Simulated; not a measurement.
## Worked example: SiH(CH3)3 + C2H3F2I → SiH(CH3)2I + C3H6F2

Species: SiH(CH3)3 (trimethylsilane), singlet; C2H3F2I `FCC(F)I`, singlet; SiH(CH3)2I, singlet; C3H6F2 `CC(F)CF`, singlet. The partners trade CH3 for I: Si–CH3 and C–I bonds give way to Si–I and C–CH3.

Shapes, held fixed at every level: PBE0-D4/def2-TZVP. Flexible molecules stand in one conformer, not always the lowest. Programs: an electronic-structure code. The zero-point and thermal change to 298 K, harmonic and unscaled (PBE0-D4/def2-TZVP), is +6.2 kJ/mol.

At CCSD(T)/def2-TZVPP; 1 Eh = 2625.50 kJ/mol:

| species | energy (Eh) |
| --- | --- |
| SiH(CH3)3 | -409.201646 |
| C2H3F2I | -574.479419 |
| SiH(CH3)2I | -666.538225 |
| C3H6F2 | -317.187558 |

**Question.** Work out ΔH(298 K) of the reaction at this level.

**Answer.** 
1. Products less reactants: (-666.538225) + (-317.187558) − [(-409.201646) + (-574.479419)] = -0.044718 Eh = -117.4 kJ/mol.
2. With the thermal change: -117.4 + (+6.2) = -111.2 kJ/mol.

Other levels give -134.6 (HF/def2-TZVPP) to -111.9 kJ/mol (B2PLYP/def2-TZVPP). No measured value is set beside it here. For atoms past krypton def2 sets carry core potentials with scalar relativity. Outer-core shells of I are correlated, in sets that cover them unevenly.

Cost: 28 timed runs behind this (inputs of 8 to 14 atoms) took 1.8 s to 4.1 min of wall time each (median 7 s), on 4 threads of AMD EPYC 7B13 or Arm Neoverse V2 (where recorded). Some hosts were shared, so the times are rough. The program was a development build.
